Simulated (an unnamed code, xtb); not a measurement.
One start, two levels: C2H7FSi2, drawn as FC[SiH2]C=[SiH2].

```xyz
12

C     -0.7410    -1.3731     0.8678
Si     0.7104    -0.8409    -0.1819
C      0.9154     0.9905    -0.1137
Si    -0.2605     2.0002    -0.7412
F     -1.9123    -0.8728     0.3328
H     -0.6110    -0.9888     1.9003
H     -0.7911    -2.4810     0.8897
H      1.9299    -1.4760     0.3383
H      0.4986    -1.2654    -1.5736
H      1.8143     1.4148     0.3192
H     -0.0773     3.4582    -0.6914
H     -1.4754     1.4344    -1.3464
```
Charge 0, spin multiplicity 1.

With GFN2-xTB as run in xtb 6.7.1 the first stationary point (minimum) lies 42.9 kJ/mol below the start; the intended bonds are there; point group C1.

Q: What does PBE0/def2-TZVP, restricted in the unnamed code give from the same start?

A: The same connectivity: the first stationary point (minimum) lies 15.48 kJ/mol below the start; the intended bonds are there; point group C1.
Bonds (Å): C1–Si2 1.900, C1–F5 1.392, C1–H6 1.096, C1–H7 1.096, Si2–C3 1.834, Si2–H8 1.493, Si2–H9 1.489, C3–Si4 1.702, C3–H10 1.088, Si4–H11 1.481, Si4–H12 1.478; angles (°): Si2–C1–F5 111.2, Si2–C1–H6 111.3, Si2–C1–H7 110.5, F5–C1–H6 108.0, F5–C1–H7 108.0, H6–C1–H7 107.6, C1–Si2–C3 113.0, C1–Si2–H8 104.8, C1–Si2–H9 108.3, C3–Si2–H8 112.2, C3–Si2–H9 109.4, H8–Si2–H9 108.9, Si2–C3–Si4 122.7, Si2–C3–H10 119.1 (the first ones only). PBE0: Another start of this set ends 374.0 kJ/mol lower at this level (the four-membered ring isomer F[SiH]1C[SiH2]C1: bonds 4 C–H, 4 C–Si, 1 F–Si, 3 H–Si; Cs; its two Si atoms lie close enough across the ring to meet the distance rule, but this is a contact, not a bond). Bonds are judged by distance (1.2 times the sum of covalent radii, 1.32 for bridging hydrogen, 1.5 where pieces are held stiffly; atoms across a flat four-ring of two O, N, S or halogen bridges, and doubly bridged s-block atoms, are not joined).
